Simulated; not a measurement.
Species: the barium ion Ba4+. Configuration: [Kr] 4d10 5s2 5p3 5d1 (not the ground configuration).

Method: Dirac Kohn-Sham, LDA (Slater exchange, Perdew-Wang correlation), spin-unpolarised, spherical densities, finite nucleus; open shells fill j = l - 1/2 first; Fermi nuclear charge, rms radius 4.8378 fm; computed with a radial shooting solver on a logarithmic mesh with Libxc functionals.

Energy parts (hartree):
| part | energy |
|---|---|
| total | -8128.3378 |
| kinetic | 8674.6039 |
| electron-nucleus | -19694.5397 |
| Hartree | 3082.0979 |
| exchange-correlation | -190.4999 |

Orbitals (lengths in bohr, moments of r in powers of bohr; r(max) is where P^2 peaks):
| orbital | occ. | eigenvalue (hartree) | <r^4> | <1/r> | r(max) |
|---|---|---|---|---|---|
| 1s1/2 | 2 | -1368.181 | 2.080e-06 | 60.64 | 0.01644 |
| 2s1/2 | 2 | -217.5373 | 0.0003467 | 14.24 | 0.09311 |
| 2p1/2 | 2 | -205.1166 | 0.0002191 | 14.23 | 0.07108 |
| 2p3/2 | 4 | -191.1054 | 0.0002689 | 12.99 | 0.07616 |
| 3s1/2 | 2 | -47.13477 | 0.01446 | 5.113 | 0.2668 |
| 3p1/2 | 2 | -41.90768 | 0.01356 | 5.029 | 0.2533 |
| 3p3/2 | 4 | -39.20045 | 0.01585 | 4.720 | 0.2644 |
| 3d3/2 | 4 | -29.98919 | 0.01240 | 4.584 | 0.2131 |
| 3d5/2 | 6 | -29.41138 | 0.01302 | 4.505 | 0.2163 |
| 4s1/2 | 2 | -10.47253 | 0.3831 | 2.107 | 0.6251 |
| 4p1/2 | 2 | -8.56992 | 0.4565 | 2.003 | 0.6367 |
| 4p3/2 | 4 | -7.99929 | 0.5320 | 1.902 | 0.6612 |
| 4d3/2 | 4 | -4.88181 | 0.8616 | 1.678 | 0.6898 |
| 4d5/2 | 6 | -4.78436 | 0.9045 | 1.654 | 0.6980 |
| 4f5/2 | 0 | -1.39110 | 6.669 | 1.111 | 0.7947 |
| 4f7/2 | 0 | -1.38246 | 6.838 | 1.103 | 0.8000 |
| 5s1/2 | 2 | -2.64480 | 10.69 | 0.8514 | 1.438 |
| 5p1/2 | 2 | -2.10526 | 16.04 | 0.7665 | 1.562 |
| 5p3/2 | 1 | -2.00989 | 18.43 | 0.7347 | 1.622 |
| 5d3/2 | 1 | -1.24678 | 49.78 | 0.5705 | 2.019 |
| 5d5/2 | 0 | -1.23446 | 51.59 | 0.5647 | 2.041 |
| 6s1/2 | 0 | -1.04487 | 180.7 | 0.4086 | 3.094 |
| 6p1/2 | 0 | -0.87124 | 279.0 | 0.3684 | 3.446 |
| 6p3/2 | 0 | -0.84507 | 310.0 | 0.3578 | 3.549 |
| 6d3/2 | 0 | -0.59197 | 808.5 | 0.2868 | 4.533 |
| 6d5/2 | 0 | -0.58808 | 829.7 | 0.2848 | 4.567 |

The highest occupied level is 5d3/2 at -33.927 eV. The configuration is held as typed, so some empty levels lie below it. Summed over all electrons, <r^2> = 35.06 bohr^2, which gives a Langevin (diamagnetic) susceptibility term of -27.8 x 10^-6 cm^3/mol. The electron density at the nucleus is 3.215e+05 e/bohr^3. The density falls to 0.001 e/bohr^3 at r = 3.59 bohr.

Cost: the calculation behind this took 0.14 s (wall time) on one thread (processor not recorded).
